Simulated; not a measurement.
Reactions of BGaH4O (`O[BH][GaH2]`).

Isolated molecules relaxed with PBE0-D4/def2-TZVP; ΔE leaves out vibrations. CCSD(T)/CBS is the MP2 limit (def2-TZVPP, def2-QZVPP) plus CCSD(T) − MP2 in def2-TZVPP, frozen cores. This one scheme is used for every species, atoms too. Functionals use def2-TZVPP. B3LYP here is the variant with VWN-RPA as its local correlation; programs differ in this. No spin–orbit coupling; open shells (•) take unrestricted orbitals. Spin–orbit coupling would lower the free atoms: a little for B, O; clearly for Ga. For Ga outer-core shells are correlated without core-valence functions, so the limit isn't a true one: a few kJ/mol of doubt a bond, and 10 to 20 or more in all where bonds break to atoms. Scalar relativity is left out up to krypton. Each species was taken in one conformer, which may not be the lowest.

```tsv
reaction	CCSD/CBS(def2) (kcal/mol)	B3LYP-D4 (kcal/mol)	CCSD(T)/CBS(def2) (kcal/mol)
`O[BH][GaH2]` + `PP` → `P[PH][GaH2]` + `BO`	-17.5	-16.7	-18.9
`O[BH][GaH2]` + `FB[SiH3]` → `OBB(F)[SiH3]` + `[GaH3]`	2.9	1.7	2.9
`O[BH][GaH2]` + H₂ → `[BH2][GaH2]` + H₂O	25.3	28.4	26.5
`O[BH][GaH2]` + CH₃NH₂ → `CNBO` + `[GaH3]`	-34.3	-35.6	-34.2
`O[BH][GaH2]` + CH₃SH → `CSBO` + `[GaH3]`	-21.9	-23.0	-22.4
`O[BH][GaH2]` + `BNC=C` → `C=C[NH][GaH2]` + `BBO`	20.4	21.2	20.6
`O[BH][GaH2]` + `[SiH3]N[SiH3]` → `OBN([SiH3])[SiH3]` + `[GaH3]`	-31.7	-32.3	-31.9
`O[BH][GaH2]` + H₂S → `OBS` + `[GaH3]`	-21.8	-22.8	-22.0
`O[BH][GaH2]` → `[BH]O`• + `[GaH2]`•	77.2	72.2	78.7
`O[BH][GaH2]` → B• + Ga• + 4 H• + O•	509.3	513.4	515.7
```

Largest T1 diagnostic: 0.016, for `[BH]O`•.

Wall times of runs on species here (2 to 13 atoms): PBE0-D4/def2-TZVPP single point (23 runs), 0.05 to 7.5 s each; PBE0-D4/def2-TZVP vibrational analysis (20 runs), 0.15 s to 2.8 min each. They ran on 2 to 4 threads of various AMD EPYC, Arm Neoverse and Intel Xeon processors (where recorded). Some hosts were shared, so the times are rough. The program was a development build.
